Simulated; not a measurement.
Polarisability of the hassium ion Hs+, [Rn] 5f14 6d5 7s2, at imaginary frequency. Calculated with a radial shooting solver on a logarithmic mesh with Libxc functionals: scalar-relativistic Kohn-Sham, LDA (Slater exchange, Perdew-Wang correlation), spin-polarised, spherical densities, finite nucleus; open shells are filled with parallel spins first (spin-orbit coupling, left out, can overturn this in heavy ions); Fermi nuclear charge, rms radius 5.97 fm (estimated from 0.836 A^(1/3) + 0.57 fm). Response by self-consistent Sternheimer equations with the Hartree and adiabatic LDA kernel, the relativistic mass of each level held fixed and spin-orbit coupling left out.

w (hartree),alpha1(iw) (bohr^3)
0.00266,27.98
0.0143,27.94
0.0360,27.77
0.0697,27.21
0.118,25.93
0.186,23.53
0.280,19.97
0.413,15.68
0.605,11.44
0.892,7.776
1.35,4.910
2.12,2.828
3.59,1.426
6.94,0.5651
17.5,0.1298

Static values: alpha1 = 27.98 bohr^3 (4.146 angstrom^3; uncoupled 55.11). C6 = 300.7, triple-dipole C9 = 5776 atomic units. One-pole (London) frequency 4 C6 / (3 alpha1^2) = 0.512 hartree, against 0.540 for minus the highest occupied eigenvalue.

Run time: the calculation behind this took 4.7 s (wall time) on one thread (processor not recorded).
